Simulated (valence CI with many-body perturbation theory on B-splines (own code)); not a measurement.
E1 line list for Rg⁷⁸⁺

Level of theory: valence CI with perturbative core correlation (CI+MBPT): five valence electrons over a frozen Dirac-Fock core [Ar] 3d10, a basis of 9 s, 9 p, 8 d, 6 f, 3 g, 1 h functions for each j, with the one-electron correlation potential Σ1 (screened to all orders), the two-electron term Σ2, the three-electron term Σ3, Breit, model QED; selected single and double excitations, second order for the rest (own B-spline code, finite nucleus).

No measured spectrum was set against this ion. As an estimate, large intervals hold to a few tenths of a per cent, small ones and those within an open d or f shell to about a per cent. Among the levels kept, up to 610 cm⁻¹ of a level comes from second order outside the variational space, and about a tenth of that is noise between levels of different J, which matters for small intervals. The start configuration was taken from a lighter ion of the sequence.

Lines 51 to 100 of 248 in falling wavelength, among levels below 13848 × 10³ cm⁻¹, chosen from the strongest by gf and those to the six lowest levels. Wavelengths and rates use the calculated energies. Electric multipoles are in the length gauge, E1 and E2 with the static RPA response of the core. Weak lines are less certain than strong ones. Lines between different terms over intervals too small for the method are left out, as are lines whose strength nearly cancels. Where a level lies close to another of its J and parity, the split of strength between their lines is uncertain. The highest levels of a list are the least certain.

Levels are named by their leading jj configuration (3d3/2^4 stands for four electrons in 3d with j = 3/2), which in mixed levels can hold well under half, so a name can repeat and another be missing. Letters in brackets count levels of one name in rising energy.

| λ vac (nm) | Upper | Lower | A (s⁻¹) | S (a.u.) with core polarisation | S without |
| --- | --- | --- | --- | --- | --- |
| 4.716 | (4s 4p1/2^2 4p3/2 4d3/2) J=5/2 [a] | (4s 4p1/2^2 4p3/2^2) J=3/2 | 2.23e+10 | 6.94e-03 | 7.26e-03 |
| 4.692 | (4s 4p1/2^2 4d3/2^2) J=3/2 | (4s 4p1/2^2 4p3/2 4d3/2) J=5/2 [b] | 6.99e+10 | 1.43e-02 | 1.49e-02 |
| 4.671 | (4s^2 4p1/2 4d3/2^2) J=5/2 | (4s^2 4p1/2 4p3/2 4d3/2) J=5/2 [b] | 2.29e+10 | 6.91e-03 | 7.19e-03 |
| 4.405 | (4s 4p1/2^2 4d3/2^2) J=5/2 | (4s 4p1/2^2 4p3/2 4d3/2) J=3/2 [b] | 5.72e+10 | 1.45e-02 | 1.51e-02 |
| 4.399 | (4s^2 4p1/2 4d3/2 4d5/2) J=3/2 [a] | (4s^2 4p1/2 4p3/2 4d5/2) J=5/2 [b] | 2.40e+10 | 4.04e-03 | 4.20e-03 |
| 4.377 | (4s^2 4p1/2 4p3/2 4d3/2) J=5/2 [a] | (4s^2 4p1/2 4p3/2^2) J=5/2 | 4.67e+10 | 1.16e-02 | 1.20e-02 |
| 4.346 | (4s^2 4p1/2 4p3/2 4d3/2) J=3/2 [a] | (4s^2 4p1/2 4p3/2^2) J=5/2 | 4.67e+10 | 7.57e-03 | 7.88e-03 |
| 4.340 | (4s 4p1/2^2 4d3/2^2) J=1/2 | (4s 4p1/2^2 4p3/2 4d3/2) J=1/2 [b] | 5.86e+10 | 4.73e-03 | 4.93e-03 |
| 4.304 | (4s^2 4p1/2 4d3/2 4d5/2) J=7/2 [a] | (4s^2 4p1/2 4p3/2 4d5/2) J=5/2 [a] | 2.15e+10 | 6.76e-03 | 7.02e-03 |
| 4.292 | (4s 4p1/2^2 4p3/2 4d3/2) J=3/2 [b] | (4s 4p1/2^2 4p3/2^2) J=3/2 | 6.59e+10 | 1.03e-02 | 1.07e-02 |
| 4.271 | (4s 4p1/2^2 4p3/2 4d3/2) J=3/2 [b] | (4s 4p1/2^2 4p3/2^2) J=1/2 | 2.59e+10 | 3.98e-03 | 4.14e-03 |
| 4.255 | (4s 4p1/2^2 4p3/2 4d3/2) J=5/2 [a] | (4s 4p1/2^2 4p3/2^2) J=5/2 | 3.68e+10 | 8.38e-03 | 8.71e-03 |
| 4.244 | (4s^2 4p1/2 4p3/2 4d3/2) J=5/2 [a] | (4s^2 4p1/2 4p3/2^2) J=3/2 | 1.53e+08 | 3.46e-05 | 3.67e-05 |
| 4.242 | (4s 4p1/2^2 4p3/2 4d3/2) J=3/2 [a] | (4s 4p1/2^2 4p3/2^2) J=5/2 | 7.88e+10 | 1.19e-02 | 1.24e-02 |
| 4.233 | (4s^2 4p1/2 4p3/2 4d3/2) J=7/2 | (4s^2 4p1/2 4p3/2^2) J=5/2 | 1.59e+10 | 4.76e-03 | 4.95e-03 |
| 4.231 | (4s^2 4p1/2 4d3/2^2) J=1/2 | (4s^2 4p1/2 4p3/2 4d3/2) J=1/2 [b] | 5.35e+10 | 4.00e-03 | 4.16e-03 |
| 4.216 | (4s^2 4p1/2 4p3/2 4d3/2) J=3/2 [a] | (4s^2 4p1/2 4p3/2^2) J=3/2 | 2.71e+10 | 4.01e-03 | 4.15e-03 |
| 4.214 | (4s^2 4p1/2 4p3/2 4d3/2) J=1/2 [a] | (4s^2 4p1/2 4p3/2^2) J=3/2 | 3.20e+10 | 2.36e-03 | 2.45e-03 |
| 4.212 | (4s^2 4p1/2 4d3/2 4d5/2) J=7/2 [a] | (4s^2 4p1/2 4p3/2 4d5/2) J=9/2 | 2.13e+10 | 6.27e-03 | 6.52e-03 |
| 4.208 | (4s 4p1/2^2 4d3/2^2) J=1/2 | (4s 4p1/2^2 4p3/2 4d3/2) J=3/2 [b] | 6.96e+10 | 5.12e-03 | 5.32e-03 |
| 4.206 | (4s^2 4p1/2^2 4d3/2) J=3/2 | (4s^2 4p1/2^2 4p3/2) J=3/2 | 7.62e+10 | 1.12e-02 | 1.16e-02 |
| 4.192 | (4s^2 4p1/2 4p3/2 4f5/2) J=7/2 [a] | (4s^2 4p1/2 4p3/2 4d5/2) J=7/2 [b] | 2.44e+10 | 7.09e-03 | 7.35e-03 |
| 4.179 | (4s 4p1/2^2 4d3/2^2) J=3/2 | (4s 4p1/2^2 4p3/2 4d3/2) J=3/2 [a] | 6.39e+10 | 9.21e-03 | 9.58e-03 |
| 4.168 | (4s 4p1/2^2 4d3/2^2) J=5/2 | (4s 4p1/2^2 4p3/2 4d3/2) J=7/2 | 4.92e+10 | 1.06e-02 | 1.10e-02 |
| 4.163 | (4s 4p1/2^2 4p3/2 4d3/2) J=1/2 [b] | (4s 4p1/2^2 4p3/2^2) J=3/2 | 5.98e+10 | 4.26e-03 | 4.43e-03 |
| 4.161 | (4s^2 4p1/2 4d3/2 4d5/2) J=9/2 | (4s^2 4p1/2 4p3/2 4d5/2) J=9/2 | 7.72e+10 | 2.74e-02 | 2.85e-02 |
| 4.136 | (4s^2 4p1/2 4d3/2^2) J=5/2 | (4s^2 4p1/2 4p3/2 4d3/2) J=3/2 [a] | 3.23e+10 | 6.78e-03 | 7.03e-03 |
| 4.114 | (4s 4p1/2^2 4p3/2 4d3/2) J=7/2 | (4s 4p1/2^2 4p3/2^2) J=5/2 | 2.31e+10 | 6.36e-03 | 6.63e-03 |
| 4.109 | (4s^2 4p1/2 4d3/2^2) J=5/2 | (4s^2 4p1/2 4p3/2 4d3/2) J=5/2 [a] | 4.51e+10 | 9.28e-03 | 9.65e-03 |
| 4.103 | (4s^2 4p1/2 4d3/2^2) J=3/2 | (4s^2 4p1/2 4p3/2 4d3/2) J=3/2 [b] | 2.84e+10 | 3.87e-03 | 4.01e-03 |
| 4.072 | (4s^2 4p1/2 4d3/2 4d5/2) J=7/2 [a] | (4s^2 4p1/2 4p3/2 4d5/2) J=7/2 [a] | 1.50e+10 | 4.00e-03 | 4.15e-03 |
| 4.043 | (4s^2 4p1/2 4d3/2^2) J=3/2 | (4s^2 4p1/2 4p3/2 4d3/2) J=5/2 [b] | 3.99e+10 | 5.21e-03 | 5.42e-03 |
| 4.033 | (4s 4p1/2^2 4d3/2^2) J=5/2 | (4s 4p1/2^2 4p3/2 4d3/2) J=5/2 [a] | 5.73e+10 | 1.11e-02 | 1.16e-02 |
| 3.951 | (4s^2 4p1/2^2 4f5/2) J=5/2 | (4s^2 4p1/2^2 4d5/2) J=5/2 | 2.78e+10 | 5.07e-03 | 5.25e-03 |
| 3.948 | (4s 4p1/2^2 4p3/2^2) J=5/2 | (4s^2 4p1/2^2 4f5/2) J=5/2 | 2.87e+08 | 5.24e-05 | 5.50e-05 |
| 3.877 | (4s 4p1/2^2 4d3/2^2) J=1/2 | (4s 4p1/2^2 4p3/2 4d3/2) J=3/2 [a] | 7.47e+10 | 4.30e-03 | 4.47e-03 |
| 3.775 | (4s^2 4p1/2 4p3/2 4d3/2) J=5/2 [b] | (4s^2 4p1/2 4p3/2^2) J=3/2 | 1.27e+10 | 2.02e-03 | 2.09e-03 |
| 3.724 | (4s^2 4p1/2 4p3/2 4d3/2) J=3/2 [b] | (4s^2 4p1/2 4p3/2^2) J=3/2 | 3.88e+09 | 3.96e-04 | 4.06e-04 |
| 3.721 | (4s^2 4p1/2 4p3/2 4f5/2) J=7/2 [b] | (4s^2 4p1/2 4p3/2 4d5/2) J=7/2 [a] | 3.83e+10 | 7.79e-03 | 8.05e-03 |
| 3.711 | (4s^2 4p1/2 4p3/2 4d3/2) J=1/2 [b] | (4s^2 4p1/2 4p3/2^2) J=3/2 | 6.08e+10 | 3.07e-03 | 3.19e-03 |
| 3.659 | (4s^2 4p1/2 4p3/2 4d3/2) J=5/2 [a] | (4s^2 4p1/2^2 4f7/2) J=7/2 | 5.20e+06 | 7.54e-07 | 7.85e-07 |
| 3.619 | (4s 4p1/2^2 4p3/2^2) J=3/2 | (4s^2 4p1/2^2 4f5/2) J=5/2 | 4.05e+08 | 3.79e-05 | 3.99e-05 |
| 3.558 | (4s^2 4p1/2 4p3/2 4d3/2) J=7/2 | (4s^2 4p1/2^2 4f7/2) J=7/2 | 4.14e+07 | 7.37e-06 | 7.76e-06 |
| 3.345 | (4s^2 4p1/2^2 4f7/2) J=7/2 | (4s^2 4p1/2^2 4d5/2) J=5/2 | 7.27e+11 | 1.07e-01 | 1.11e-01 |
| 3.305 | (4s^2 4p1/2 4p3/2 4d3/2) J=5/2 [b] | (4s^2 4p1/2^2 4f7/2) J=7/2 | 3.90e+06 | 4.17e-07 | 4.59e-07 |
| 3.133 | (4s^2 4p1/2 4p3/2 4d3/2) J=5/2 [a] | (4s^2 4p1/2^2 4f5/2) J=5/2 | 7.10e+07 | 6.46e-06 | 6.76e-06 |
| 3.117 | (4s^2 4p1/2 4p3/2 4d3/2) J=3/2 [a] | (4s^2 4p1/2^2 4f5/2) J=5/2 | 4.17e+08 | 2.49e-05 | 2.59e-05 |
| 3.058 | (4s^2 4p1/2 4p3/2 4d3/2) J=7/2 | (4s^2 4p1/2^2 4f5/2) J=5/2 | 6.75e+08 | 7.62e-05 | 8.01e-05 |
| 2.970 | (4s^2 4p1/2 4p3/2^2) J=3/2 | (4s^2 4p1/2^2 4d5/2) J=5/2 | 7.99e+06 | 4.13e-07 | 4.51e-07 |
| 2.909 | (4s^2 4p1/2 4p3/2^2) J=5/2 | (4s^2 4p1/2^2 4d5/2) J=5/2 | 7.92e+08 | 5.77e-05 | 6.02e-05 |

Cost: the calculation behind this took 4.2 min of wall time on one thread of Arm Neoverse V1. The host was shared with other jobs, which can slow a run.
